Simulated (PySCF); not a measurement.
Write Cartesian coordinates for `FC(F)(F)[Te]C(F)(F)F` as optimised with PBE0-D3(BJ)/def2-SVP.

```xyz
9
C2F6Te angstrom
F     -1.065    1.265    0.816
C     -1.462    0.453   -0.151
F     -2.662    0.849   -0.565
F     -1.569   -0.767    0.356
Te    -0.112    0.494   -1.873
C      1.470   -0.432   -0.677
F      1.719    0.260    0.425
F      1.163   -1.670   -0.319
F      2.575   -0.468   -1.416
```

Any rigid rotation of these coordinates is as good. Atoms count from 1 in this order. Of the pairs four or more bonds apart, F4···F8 is among the closest relative to their van der Waals radii: 2.96 Å, 101 % of the sum of Bondi's values.

Bonds between heavy atoms (Å): F1–C2 1.324, C2–F3 1.329, C2–F4 1.325, C2–Te5 2.189, Te5–C6 2.189, C6–F7 1.325, C6–F8 1.324, C6–F9 1.330.

Method: PySCF, PBE0-D3(BJ)/def2-SVP geometry optimisation, gas phase, def2 core potentials past Kr.

Point group: C2 (tolerance 0.08 Å). Whether it is a minimum is left open (no frequencies).

Hardware: one thread of an Intel Xeon Platinum 8259CL at 2.50 GHz, no GPU, on a shared host. Cost: 2.4 min, 0.60 GiB resident at most. These figures are those of the optimisation.
